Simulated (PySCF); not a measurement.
Estimate the missing entries of this data sheet.

Species: C7H13P.
SMILES: `C=CPC1CCCC1`

| property | level | value |
| --- | --- | --- |
| point group | PBE0-D3(BJ)/def2-SVP | C1 |
| rotational constants A, B, C | PBE0-D3(BJ)/def2-SVP | 3.904, 0.884, 0.803 GHz |
| dipole moment | wB97X-D/def2-SVPD | ? |
| HOMO energy | wB97X-D/def2-SVPD | ? |
| LUMO energy | wB97X-D/def2-SVPD | ? |
| lowest singlet excitation | TDDFT wB97X-D/def2-SVPD | 5.67 eV (219 nm, f = 0.246) |
| lowest triplet excitation (Tamm–Dancoff) | TDA wB97X-D/def2-SVPD | 4.08 eV |
| static isotropic polarisability | wB97X-D/def2-SVPD | 109.9 au |
| vertical ionisation energy | ΔSCF wB97X-D/def2-SVPD | 8.48 eV |
| electronic spatial extent ⟨r²⟩ about the centre of nuclear charge | wB97X-D/def2-SVPD | 1525 bohr² |
| 13C chemical shifts (computed TMS as zero) by class | GIAO PBE0/pcSseg-1 | 145.6 (1 C), 131.1 (1 C), 39.3 (1 C), 34.6 (2 C), 26.4 (2 C) ppm |
| 1H chemical shifts (computed TMS as zero) by class | GIAO PBE0/pcSseg-1 | 6.32 (1 H), 5.87 (1 H), 5.77 (1 H), 4.22 (1 H), 1.86 (1 H), 1.71 (2 H), 1.69 (2 H), 1.58 (2 H), 1.09 (2 H) ppm |
| isotropic shieldings of nuclei other than C and H, by class | GIAO PBE0/pcSseg-1 | 361 (1 P) ppm |

Gas-phase values; electronic properties from PySCF, density fitting. Isolated species at its PBE0-D3(BJ)/def2-SVP geometry (one conformer only). NMR classes are plain means over equivalent atoms (diastereotopic ones count apart unless rotation or inversion swaps them), as if these changed places fast; in this geometry the members of some classes differ.

**Question.** What is the HOMO energy?

**Answer.** -8.34 eV.

**Question.** The LUMO energy?

**Answer.** 1.52 eV.

**Question.** What is the dipole moment?

**Answer.** 1.41 D.

The ΔSCF ionisation energy exceeds −ε(HOMO) by 0.14 eV with wB97X-D. In wavenumbers S1 is 45800 cm⁻¹ (1 eV = 8065.54 cm⁻¹). With B = h/(8π²I), that is 505.379 GHz u Å² over I, the principal moments of inertia are 129.5, 571.7 and 629.7 u Å² (most abundant isotopes). The principal polarisabilities are 90.0, 99.5 and 140.1 au; their mean is the isotropic value. The vertical singlet–triplet gap S1 − T1 is 1.59 eV (TDDFT singlet less Tamm–Dancoff triplet; S1: HOMO→LUMO, weight 0.93; T1: HOMO→LUMO, weight 0.68).

Wall-clock times with 21 atoms in the input: PBE0/pcSseg-1 NMR shielding, 26 s; PBE0-D3(BJ)/def2-SVP geometry optimisation, 92 s; TDDFT wB97X-D/def2-SVPD, 2.3 min. They ran on one thread of Intel Xeon 6975P-C. Each time covers all that its run computed. The hosts were shared, so the times are rough.
